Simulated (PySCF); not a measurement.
Telling isomers of C7H10F2 apart by NMR

- shielding tensors at PBE0/pcSseg-1 (GIAO)
- GFN2-xTB structure
- run in PySCF 2.14
- one averaged value for each set of equivalent atoms, no solvent, non-relativistic Hamiltonian, a single conformation

Referencing at the same level of theory: ¹H (σ = 31.72 ppm), ¹³C (σ = 186.93 ppm) against TMS. Splittings of carbon signals by F and P are missing where no couplings were computed. Where no couplings were computed, multiplicities follow the n + 1 count of equivalent neighbours, and m marks all less simple cases (inequivalent or close neighbours, rings, F or P nearby). Shifts are as computed. Against solution values, carbons near 30 ppm lie about +3 ppm off and those near 130 ppm about +5 ppm. Of 1309 compounds with measured shifts, 239 miss one by over three times the rms of a fit or turn the order of signals round; such compounds aren't used in these exercises.

(1) Tabulate the signals of `C[C@@]1(F)CCC=C(F)C1`, `CC1=C[C@@H](F)CC[C@H]1F`, `C[C@@]1(F)C=C[C@@H](F)CC1` and their relative energies.

(2) What is the quickest way to tell CC1=C[C@@H](F)CC[C@H]1F from C[C@@]1(F)C=C[C@@H](F)CC1?

(3) What is the quickest way to tell C[C@@]1(F)CCC=C(F)C1 from C[C@@]1(F)C=C[C@@H](F)CC1?

(4) What is the quickest way to tell C[C@@]1(F)CCC=C(F)C1 from CC1=C[C@@H](F)CC[C@H]1F?

Results:

(1) 
| SMILES | carbon types | δC | δH | E rel. (kcal/mol) |
| --- | --- | --- | --- | --- |
| C[C@@]1(F)CCC=C(F)C1 | 2×C 1×CH 3×CH2 1×CH3 | 168.2, 107.7, 95.4, 42.6, 37.3, 25.2, 24.1 | 5.43 (m, 1H), 2.82 (m, 1H), 2.38 (m, 1H), 2.28 (m, 1H), 2.16 (m, 1H), 1.81 (m, 1H), 1.81 (m, 1H), 1.43 (m, 3H) | 0.0 |
| CC1=C[C@@H](F)CC[C@H]1F | 1×C 3×CH 2×CH2 1×CH3 | 143.1, 139.0, 92.5, 88.8, 31.2, 28.2, 24.2 | 6.29 (m, 1H), 5.22 (m, 1H), 4.75 (m, 1H), 2.22 (m, 1H), 2.11 (m, 1H), 2.04 (s, 3H), 1.96 (m, 1H), 1.47 (m, 1H) | 3.9 |
| C[C@@]1(F)C=C[C@@H](F)CC1 | 1×C 3×CH 2×CH2 1×CH3 | 142.7, 138.9, 94.2, 91.9, 37.8, 33.3, 28.5 | 6.25 (m, 1H), 6.17 (m, 1H), 5.40 (m, 1H), 2.24 (m, 1H), 2.07 (m, 1H), 1.98 (m, 1H), 1.72 (m, 1H), 1.52 (m, 3H) | 4.0 |

Energies are electronic energies at PBE0/pcSseg-1 on these geometries, without zero-point or thermal terms, each for the one conformer computed, which needn't be the lowest.

(2) Both give the same number of carbon signals, with the same numbers of each carbon type, so the positions decide. The first has a fully substituted alkene carbon (C) at 143.1 ppm, the second an allylic fully substituted sp3 carbon bonded to F (C) at 94.2 ppm. Their most deshielded carbons lie at 143.1 and 142.7 ppm.

(3) Both give the same number of carbon signals, but DEPT or the intensities differ. The first has a fully substituted alkene carbon (C) at 168.2 ppm, the second an alkene CH at 142.7 ppm. In the proton spectra the most deshielded non-exchanging signals are 5.43 (m, 1H) and 6.25 (m, 1H).

(4) Both give the same number of carbon signals, but DEPT or the intensities differ. The first has a fully substituted sp3 carbon bonded to F (C) at 95.4 ppm, the second an alkene CH at 139.0 ppm. Their most deshielded carbons lie at 168.2 and 143.1 ppm. In the proton spectra the most deshielded non-exchanging signals are 5.43 (m, 1H) and 6.29 (m, 1H).

Cost: 3 timed runs behind this (PBE0/pcSseg-1 NMR shielding; inputs of 19 atoms) took 39 to 71 s of wall time each, on one thread of various Arm Neoverse processors. The hosts were shared, so the times are rough.
